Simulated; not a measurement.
The geometry has C3v symmetry (within 0.05 Å) and had no frequency check at the DFT level, so a distortion to lower symmetry isn't ruled out.

B3LYP has the VWN-RPA correlation part, as in Gaussian. 

# adamantane-like cage (HSi)3(Si)O6, radical (charge 0, multiplicity 2)

All values below come from B3LYP-D3(BJ)/def2-SVP.

```yaml
highest_occupied_spin_orbital: -7.04 eV
dipole_moment: 0.038 e·Å
total_energy: -1610.9953 Ha
cost: around 18 core-seconds (rough)
```

```xyz
13

Si     1.1671     1.1595     1.1606
Si     1.1508    -0.8735    -0.8703
Si    -0.8669     1.1564    -0.8693
Si    -0.8710    -0.8663     1.1556
O      2.0343     0.1353     0.1392
O      0.1476     2.0333     0.1402
O      0.1438     0.1419     2.0335
O     -1.7417     0.1484     0.1448
O      0.1380    -1.7426     0.1438
O      0.1418     0.1418    -1.7425
H      1.9887    -1.7237    -1.7179
H     -1.7125     1.9999    -1.7161
H     -1.7199    -1.7106     1.9982
```
Charge 0, spin multiplicity 2.
